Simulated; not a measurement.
All-electron atom: Pu XXI in [Xe] 4f14 5d6.

Method: scalar-relativistic Kohn-Sham, LB94 model potential, spin-polarised, spherical densities, finite nucleus; open shells are filled with parallel spins first (spin-orbit coupling, left out, can overturn this in heavy ions); Fermi nuclear charge, rms radius 5.8948 fm; computed with a radial shooting solver on a logarithmic mesh with Libxc functionals.

Energy parts (eV):
part                   energy
kinetic             951304.44
electron-nucleus  -2003022.31
Hartree             264187.01
(The LB94 potential has no energy functional, so no total or exchange-correlation energy is given.)

Orbitals (lengths in bohr, moments of r in powers of bohr):
| orbital | occ. | eigenvalue (eV) | <r> |
|---|---|---|---|
| 1s up | 1 | -122999.2 | 0.01321 |
| 1s down | 1 | -122999.3 | 0.01321 |
| 2s up | 1 | -23579.02 | 0.05540 |
| 2s down | 1 | -23578.68 | 0.05540 |
| 2p up | 3 | -19538.16 | 0.05190 |
| 2p down | 3 | -19537.90 | 0.05190 |
| 3s up | 1 | -6335.471 | 0.1429 |
| 3s down | 1 | -6335.044 | 0.1430 |
| 3p up | 3 | -5219.165 | 0.1476 |
| 3p down | 3 | -5218.752 | 0.1476 |
| 3d up | 5 | -4279.040 | 0.1343 |
| 3d down | 5 | -4278.303 | 0.1343 |
| 4s up | 1 | -1959.192 | 0.3087 |
| 4s down | 1 | -1958.252 | 0.3089 |
| 4p up | 3 | -1594.787 | 0.3329 |
| 4p down | 3 | -1594.115 | 0.3332 |
| 4d up | 5 | -1237.504 | 0.3441 |
| 4d down | 5 | -1236.998 | 0.3443 |
| 4f up | 7 | -863.5532 | 0.3359 |
| 4f down | 7 | -863.1964 | 0.3361 |
| 5s up | 1 | -760.3928 | 0.6215 |
| 5s down | 1 | -760.1043 | 0.6197 |
| 5p up | 3 | -639.3943 | 0.6887 |
| 5p down | 3 | -638.2010 | 0.6863 |
| 5d up | 5 | -512.4043 | 0.7657 |
| 5d down | 1 | -510.4754 | 0.7629 |
| 6s up | 0 | -402.6797 | 1.110 |
| 6s down | 0 | -400.3408 | 1.112 |
| 6p up | 0 | -353.3480 | 1.216 |
| 6p down | 0 | -351.3450 | 1.219 |

The highest occupied level is 5d down at -510.48 eV. Spin moment in Bohr magnetons: 4. The electron density at the nucleus is 8.036e+06 e/bohr^3 (large components only). The density falls to 0.001 e/bohr^3 at r = 1.76 bohr.

Time and hardware: the run behind this took 0.56 s (wall time) on one thread (processor not recorded).
